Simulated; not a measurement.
Reactions of C₂H₆AlClO (`[CH3][Al]([OH])[CH2]Cl`).

Calculated with an electronic-structure code (gas phase, PBE0-D4/def2-TZVP geometries, no zero-point term in ΔE). CCSD(T)/CBS adds triple-zeta CCSD(T) − MP2 to the extrapolated MP2 energy (def2 sets, frozen cores). This one scheme is used for every species. Functionals use def2-TZVPP. For Br, Ga, Se outer-core shells are correlated without core-valence functions, which leaves a few kJ/mol of doubt a bond. Scalar relativity is left out up to krypton. One conformer a species, not always the lowest. Close contacts that the SMILES don't draw, and that count in the energies: Cl···Al 2.60 Å in `[CH3][Al]([OH])[CH2]Cl`; Cl···Al 2.55 Å in `C[O][AlH][CH2]Cl`; Ga···O 2.10 Å in `[CH3][Al]([OH])[Se][GaH2]`; Cl···Al 2.59 Å in `[OH][Al]([F])[CH2]Cl`.

```csv
reaction,CCSD(T)/CBS(def2) (kJ/mol)
`[CH3][Al]([OH])[CH2]Cl` + H₂S → `[CH3][Al]([OH])[SH]` + `CCl`,?
`[CH3][Al]([OH])[CH2]Cl` + `F[SiH3]` → `[CH3][Al]([OH])[SiH2]F` + `CCl`,9
`[CH3][Al]([OH])[CH2]Cl` + H–F → `[CH3][Al]([OH])[CH2]F` + HCl,57
`[CH3][Al]([OH])[CH2]Cl` + H₂Se → `[CH3][Al]([OH])[SeH]` + `CCl`,?
`[CH3][Al]([OH])[CH2]Cl` → `C[O][AlH][CH2]Cl`,108
`[CH3][Al]([OH])[CH2]Cl` + `[GaH2][SeH]` → `[CH3][Al]([OH])[Se][GaH2]` + `CCl`,?
`[CH3][Al]([OH])[CH2]Cl` + HBr → `[CH3][Al]([OH])[Br]` + `CCl`,-173
`[CH3][Al]([OH])[CH2]Cl` + H–F → `[OH][Al]([F])[CH2]Cl` + CH₄,-187
`[CH3][Al]([OH])[CH2]Cl` + CH₃OH → `C[O][Al]([OH])[CH2]Cl` + CH₄,-135
```

(1) Fill in the missing values. (An estimate is asked.)

Largest T1 diagnostic: 0.012, for `[CH3][Al]([OH])[SiH2]F`.

Answers

(1) The program gave: `[CH3][Al]([OH])[CH2]Cl` + H₂S → `[CH3][Al]([OH])[SH]` + `CCl`: -118.1 kJ/mol; `[CH3][Al]([OH])[CH2]Cl` + H₂Se → `[CH3][Al]([OH])[SeH]` + `CCl`: -125.4 kJ/mol; `[CH3][Al]([OH])[CH2]Cl` + `[GaH2][SeH]` → `[CH3][Al]([OH])[Se][GaH2]` + `CCl`: -161.8 kJ/mol.

Wall times of runs on species here (2 to 12 atoms): PBE0-D4/def2-TZVPP single point (20 runs), 0.15 to 7 s each on 2 to 4 threads, plus one NVIDIA H100 GPU for 2 of the runs; PBE0-D4/def2-TZVP vibrational analysis (16 runs), 1.2 s to 3.2 min each on 2 to 4 threads, plus one NVIDIA H100 GPU for one of the runs. They ran on various AMD EPYC, Arm Neoverse and Intel Xeon processors (where recorded). Some hosts and some GPUs were shared with other jobs. The program was a development build.
